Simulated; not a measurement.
Species: neutral francium. Configuration: [Rn] 7p1 (not the ground configuration). Method: scalar-relativistic Kohn-Sham, PBE, spin-polarised, spherical densities, finite nucleus; open shells are filled with parallel spins first (spin-orbit coupling, left out, can overturn this in heavy ions); Fermi nuclear charge, rms radius 5.6951 fm; computed with a radial shooting solver on a logarithmic mesh with Libxc functionals.

Radial electron density D(r) = 4 pi r^2 rho(r):

r (bohr)  D(r) (e/bohr)    spin D(r)
0.001888          37.85  -0.00000201
0.002663          56.17  -0.00000189
0.003727          78.23     4.89e-07
0.005215          101.2   0.00000954
0.007356          119.0    0.0000367
0.01029           123.2     0.000102
0.01452           114.4     0.000242
0.02032           109.7     0.000457
0.02843           130.6     0.000641
0.04011           163.9     0.000506
0.05612           158.6    0.0000316
0.07917           132.4     0.000185
0.1108            153.1      0.00114
0.155             143.6     0.000409
0.2187            94.52     0.000591
0.306             110.6      0.00222
0.4282            79.93   -0.0000804
0.604             37.54      0.00486
0.8452            28.72      0.00168
1.192             14.19      0.00394
1.668             7.279       0.0185
2.334             3.915      0.00523
3.293             1.045       0.0122
4.608            0.1881       0.0772
6.448            0.1678        0.164
9.096            0.1177        0.118
12.73           0.02645       0.0264
17.95          0.001630      0.00163

D(r) has 5 maxima, at r = 0.00958, 0.0459, 0.127, 0.321, 6.99 bohr, and minima at 0.0189, 0.0811, 0.228, 5.28 bohr, inside which lie 1.86, 10.91, 30.04, 86.12 electrons.

The calculation behind this took 0.3 s (wall time) on one thread (processor not recorded).
